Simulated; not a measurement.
Results of a calculation; reference values are marked as such.
Exchange energies: the exact (Fock) value of the Kohn-Sham orbitals and density-functional approximations, as 100 (|E| - |E exact|)/|E exact|, negative where the magnitude is too small. Species: Ga+ [Ar] 3d10 4s2; Bh [Rn] 5f14 6d5 7s2; N [He] 2s2 2p3. Code: a radial shooting solver on a logarithmic mesh with Libxc functionals. Model: non-relativistic Kohn-Sham, exchange-only LDA, spin-polarised, spherical densities, point nucleus. Every spin shell is full or empty, so the densities are truly spherical. Functionals are evaluated on that one density, not self-consistently.

| functional | Ga+ | Bh | N |
|---|---|---|---|
| exact (hartree) | -73.0515 | -552.857 | -6.52084 |
| LDA | -5.61 | -3.32 | -10.49 |
| B88 | +0.37 | +0.05 | +0.08 |
| PBEsol | -2.37 | -1.59 | -4.31 |
| OPTX | +1.01 | +2.23 | +0.09 |
| WC | -0.75 | -0.55 | -2.20 |
| G96 | +0.60 | +0.48 | +0.09 |
| EV93 | +0.45 | -0.58 | +3.25 |
| TPSS | +0.24 | -0.49 | +0.55 |
| MS2 | -0.13 | -0.68 | +0.53 |

Time and hardware: 3 timed runs behind this took 0.09 to 0.34 s of wall time each, on one thread (processor not recorded).
